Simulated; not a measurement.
Reactions of CH5ClOSi, SMILES `C[SiH](O)Cl`.

Computed with an electronic-structure code on PBE0-D4/def2-TZVP structures; ΔE is electronic, products minus reactants. CCSD(T)/CBS adds triple-zeta CCSD(T) − MP2 to the extrapolated MP2 energy (def2 sets, frozen cores). This one scheme is used for every species, atoms too. No spin–orbit coupling; open shells (•) take unrestricted orbitals. Spin–orbit coupling would lower the free atoms: a little for F. For Ge outer-core shells are correlated without core-valence functions, so the limit isn't a true one: a few kJ/mol of doubt a bond, and 10 to 20 or more in all where bonds break to atoms. Scalar relativity is left out up to krypton. One conformer a species, not always the lowest.

Question: Order these by ΔE at CCSD(T)/CBS, lowest first. (Estimate.)
A. `C[SiH](O)Cl` + `[OH][GeH2][SiH](O)Cl` → `C[SiH](O)[GeH2][OH]` + `O[SiH](Cl)Cl`
B. `C[SiH](O)Cl` + `OC=S` → `C[SiH](Cl)OC=S` + H₂O
C. `C[SiH](O)Cl` + H• → `[CH2][SiH](O)Cl`• + H₂
D. `C[SiH](O)Cl` + F• → `C[Si](O)Cl`• + H–F
E. `C[SiH](O)Cl` → `[CH3]`• + `O[SiH]Cl`•
F. `C[SiH](O)Cl` + `O[SiH](O)S` → `O[SiH](O)S[SiH](O)Cl` + CH₄
G. `C[SiH](O)Cl` + `F[Si](F)(F)[SiH](Cl)Cl` → `O[SiH](Cl)[SiH](Cl)Cl` + `C[Si](F)(F)F`
H. `C[SiH](O)Cl` → CH₄ + `O[Si]Cl`

Answer: D (-182.5 kJ/mol), F (-73.8 kJ/mol), G (-21.7 kJ/mol), C (-3.5 kJ/mol), B (+5.1 kJ/mol), A (+16.9 kJ/mol), H (+138.3 kJ/mol), E (+411.0 kJ/mol).

Largest T1 diagnostic: 0.018, for `OC=S`.

Wall times of runs on species here: PBE0-D4/def2-TZVP vibrational analysis (15 runs), 0.15 s to 3.5 min each. They ran on 2 to 4 threads of various AMD EPYC, Arm Neoverse and Intel Xeon processors (where recorded), plus one NVIDIA H100 GPU for one of the runs. Some shared hosts and GPUs; development build.
